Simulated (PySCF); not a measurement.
## In(NH2Me)Me3: computed shieldings and shifts

In(NH2Me)Me3, C4H14InN, point group C1.

Geometry (Å), atoms numbered from 1 in this order:
```xyz
20

In   -0.1477    0.3188   -0.8233
N    -0.0743    0.0944    1.5811
C     0.5386   -1.1461    2.0426
H    -1.0334    0.1766    1.9160
H     0.4244    0.9072    1.9417
H     0.5632   -1.2449    3.1412
H    -0.0132   -1.9999    1.6251
H     1.5686   -1.2043    1.6637
C     2.0200    0.2695   -1.1131
H     2.2846    0.5808   -2.1360
H     2.4309   -0.7406   -0.9583
H     2.5289    0.9611   -0.4219
C    -1.1888    2.2437   -0.8441
H    -1.3862    2.5592   -1.8809
H    -0.5952    3.0383   -0.3651
H    -2.1620    2.1791   -0.3314
C    -1.3107   -1.4991   -1.1806
H    -2.1668   -1.5682   -0.4896
H    -0.6982   -2.4071   -1.0646
H    -1.7201   -1.5044   -2.2032
```

GIAO calculations in PySCF on the PBE0-D3(BJ)/def2-SVP structure: isolated species, scalar relativity only through the core potential, equivalent atoms averaged; basis pcSseg-1 (def2-TZVP on In).

Question: Give the isotropic shieldings (ppm) with KT2, PBE0.

Answer: 
```tsv
atoms	environment	KT2	PBE0
N2	nitrogen bonded to C, In, 2 H	222.7	228.9
C3	carbon bonded to N, 3 H	152.9	155.6
C9/C13/C17	carbon bonded to In, 3 H	193.7	196.8
H6/H7/H8	hydrogen on a carbon bonded to N	28.66	28.82
H4/H5	hydrogen on a nitrogen bonded to C, In	30.31	30.47
H10/H11/H12/H14/H15/H16/H18/H19/H20	hydrogen on a carbon bonded to In	31.55	31.72
HOMO–LUMO gap (eV)	–	4.71	6.71
```

Question: And the chemical shifts, against references computed in the same way?

Answer: 
```json
{"atoms": "N2", "nucleus, reference": "¹⁵N, NH3", "KT2": "41.6", "PBE0": "36.8"}
{"atoms": "C3", "nucleus, reference": "¹³C, TMS", "KT2": "30.3", "PBE0": "28.9"}
{"atoms": "C9/C13/C17", "nucleus, reference": "¹³C, TMS", "KT2": "-10.5", "PBE0": "-12.4"}
{"atoms": "H6/H7/H8", "nucleus, reference": "¹H, TMS", "KT2": "2.52", "PBE0": "2.45"}
{"atoms": "H4/H5", "nucleus, reference": "¹H, TMS", "KT2": "0.87", "PBE0": "0.80"}
{"atoms": "H10/H11/H12/H14/H15/H16/H18/H19/H20", "nucleus, reference": "¹H, TMS", "KT2": "-0.37", "PBE0": "-0.45"}
```

Question: Which part of the shielding of N2 depends on the functional?

Answer: Diamagnetic: KT2 321, PBE0 322 ppm; paramagnetic: KT2 -99, PBE0 -93 ppm. The diamagnetic part, set mainly by inner electrons, hardly moves; the paramagnetic part goes with low-lying magnetically allowed excitations and carries the spread.

In is described by an effective core potential, so it has no shielding of its own here; spin–orbit effects on the atoms bonded to it, which can be large, are absent, and the values of these neighbours are rough. Experimental scales use liquid or dissolved standards, which lie at an offset from isolated NH3 (liquid NH3: subtract about 20 ppm).

Wall times with 20 atoms in the input: PBE0/pcSseg-1 In:def2-TZVP NMR shielding, 35 s; KT2/pcSseg-1 In:def2-TZVP NMR shielding, 41 s. They ran on one thread of Arm Neoverse V2. The times give a sense of scale, and aren't a controlled comparison. The hosts were shared, so the times are rough.
